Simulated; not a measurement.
`O[SiH2]C[SiH](O)Cl` + H₂S → `O[SiH](S)Cl` + `C[SiH2]O`  (ligand exchange at the Si–C bond)

Calculated with an electronic-structure code (gas phase, PBE0-D4/def2-TZVP geometries, no zero-point term in ΔE). CBS: MP2 limit from def2 TZ/QZ plus the TZ coupled-cluster correction, frozen cores. This one scheme is used for every species. Functionals use def2-TZVPP. B3LYP here is the variant with VWN-RPA as its local correlation; programs differ in this. One conformer a species, not always the lowest.

```
             level  ΔE (kcal/mol)  difference from CCSD(T)/CBS
            PBE-D4           -8.3                         -0.8
         r2SCAN-D4           -8.3                         -0.8
           PBE0-D4           -7.9                         -0.4
          B3LYP-D4           -7.4                          0.1
           ωB97X-V           -7.4                          0.1
            r2SCAN           -8.9                         -1.4
     HF/def2-TZVPP          -10.1                         -2.6
    MP2/def2-TZVPP           -7.3                          0.2
CCSD(T)/def2-TZVPP           -6.6                          0.9
SCS-MP2/def2-QZVPP           -8.2                         -0.7
       CCSD(T)/CBS           -7.5                            0
```

Largest T1 diagnostic among the species: 0.011.

The D4 term adds +2.5 kcal/mol with B3LYP and +1.5 kcal/mol with PBE0; it sums over pairs of atoms, weighted by their polarisabilities, and B3LYP, whose exchange is more repulsive, gets the larger term. In def2-TZVPP, CCSD(T) changes the Hartree–Fock value by +3.5 kcal/mol (the triples alone add +0.3 kcal/mol) and MP2 changes it by +2.8 kcal/mol.

CCSD(T)/CBS has its own doubt, a few kJ/mol and more with outer-core shells, so smaller differences from it don't rank the levels.

Wall times of runs on species here (3 to 13 atoms): PBE0-D4/def2-TZVPP single point (4 runs), 0.25 to 8 s each on 2 threads, plus one NVIDIA H100 GPU for one of the runs; PBE0-D4/def2-TZVP vibrational analysis (3 runs), 2.9 s to 2.1 min each on 2 threads. They ran on AMD EPYC 7R13 or Arm Neoverse V1 (where recorded). Some hosts and some GPUs were shared with other jobs. The program was a development build.
